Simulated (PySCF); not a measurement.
Members of one family of related compounds. Method used: PySCF 2.14.0, density-fitted response routines, TDDFT PBE0/def2-SVPD, vertical, gas phase, core orbitals frozen in the response. Geometries: GFN2-xTB; one conformer of each isolated species. Triplets are in the Tamm–Dancoff approximation.

Problem. Rank by computed HOMO energy, highest first.
A. `C[Si](C)(C)OC=O`
B. `O=CN1C=CC=C1`
C. `CC(C)C=O`
D. `O=COC=O`

Solution. B (-6.92 eV), C (-7.38 eV), A (-8.19 eV), D (-8.42 eV).

| SMILES | HOMO (eV) | first f ≥ 0.01 (nm) | S1 (eV) | α (au) | LUMO (eV) | S1 mainly |
| --- | --- | --- | --- | --- | --- | --- |
| O=Cn1cccc1 | -6.92 | 267 | 4.65 | 67.3 | -1.32 | H→L (98%) |
| CC(C)C=O | -7.38 | 163 | 4.29 | 52.8 | -0.73 | H→L (98%) |
| C[Si](C)(C)OC=O | -8.19 | 165 | 5.83 | 79.4 | 0.02 | H→L (97%) |
| O=COC=O | -8.42 | 164 | 4.71 | 34.4 | -1.64 | H→L (96%) |

H and L stand for HOMO and LUMO.

- `O=Cn1cccc1`: Löwdin shares by element: HOMO carbon 84% or more (atoms not listed hold the other 16%); LUMO carbon 46% or more, oxygen 22% (atoms not listed hold the other 31%).
- `CC(C)C=O`: S1 has the pattern of n→π* at C=O.
- `C[Si](C)(C)OC=O`: S1 has the pattern of n→π* at C=O.
- `O=COC=O`: Löwdin shares by element: HOMO oxygen 76%, carbon 7% or more (atoms not listed hold the other 17%); LUMO carbon 44%, oxygen 39% or more (atoms not listed hold the other 17%).

Run times: 4 timed runs behind this (TDDFT PBE0/def2-SVPD; inputs of 7 to 17 atoms) took 5.7 to 42 s of wall time each, on one thread (processor not recorded).
